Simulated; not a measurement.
C2H8AlClO, closed shell: at a first-order saddle point.

in.yaml

```yaml
crystal:
  periodic: [false, false, false]
  atoms:
    - {symbol: Al, position_ang: [0.277297, -0.383185, 0.036832]}
    - {symbol: C, position_ang: [0.440874, 1.574146, 0.514870]}
    - {symbol: C, position_ang: [-1.493101, -1.178559, -0.076910]}
    - {symbol: O, position_ang: [1.670845, -1.210135, 0.560127]}
    - {symbol: H, position_ang: [0.713603, 1.174363, -1.124626]}
    - {symbol: Cl, position_ang: [0.765396, 0.416831, -2.308631]}
    - {symbol: H, position_ang: [0.945478, 1.442256, 1.481092]}
    - {symbol: H, position_ang: [1.021697, 2.369224, 0.031536]}
    - {symbol: H, position_ang: [-0.558672, 1.978729, 0.691016]}
    - {symbol: H, position_ang: [-1.470839, -2.144788, -0.589563]}
    - {symbol: H, position_ang: [-1.911622, -1.350887, 0.920169]}
    - {symbol: H, position_ang: [-2.189585, -0.533324, -0.619548]}
    - {symbol: H, position_ang: [1.788529, -2.154570, 0.483536]}
basis:
  gaussian: {orbitals: def2-TZVPP}
hamiltonian: {xc: {name: B3LYP}, dispersion: d4}
```

Launched with

```bash
dft run in.yaml --threads 8 --pin off --events-out ev --progress --plain --max-ram 19148MiB
```

What the program printed:

```
Functional definition: B3LYP
  name "B3LYP"
  cite "Stephens, Devlin, Chabalowski & Frisch, J. Phys. Chem. 98, 11623 (1994) doi:10.1021/j100096a001"
  cite "Becke, Phys. Rev. A 38, 3098 (1988) doi:10.1103/PhysRevA.38.3098"
  cite "Lee, Yang & Parr, Phys. Rev. B 37, 785 (1988) doi:10.1103/PhysRevB.37.785"
  cite "Vosko, Wilk & Nusair, Can. J. Phys. 58, 1200 (1980) doi:10.1139/p80-159"
  parameter a0 = 0.2
  parameter ax = 0.72
  parameter ac = 0.81
  exchange = (1 - a0 - ax)*slater_x + ax*b88_x + a0*exact_x
  correlation = (1 - ac)*vwn_rpa_c + ac*lyp_c
1589 factors; their error is unknown
mean field evaluation 1: about -23358.2761 eV, gradient 9.7e1 eV
mean field evaluation 2: about -23330.0461 eV, gradient 1.4e2 eV
mean field evaluation 4: about -23376.7807 eV, gradient 9.1e0 eV
mean field evaluation 8: about -23376.9542 eV, gradient 1.8e-1 eV
mean field evaluation 16: about -23376.9797 eV, gradient 2.1e-4 eV
mean field -23376.97973064 eV, -859.0881596150 hartree, gradient 3.4e-5 eV, S^2 0.000000; 0 other end points of the search recorded, 0 dependent functions left out
reference -23376.98004507 eV, -859.0881711702 hartree; 29, 29 occupied and 260, 260 virtual orbitals, 1589 factors
Total energy: -23377.40924418 eV, -859.1039439463 hartree
```

The lines “mean field evaluation” count trial sets of orbitals through the whole run, from several starts and some on an approximate energy, so they need not fall steadily or lie above the final value.

Time: 1.7 s of wall clock on 8 CPU threads of an Arm Neoverse V2; the host was shared. Peak host memory: 0.67 GiB.
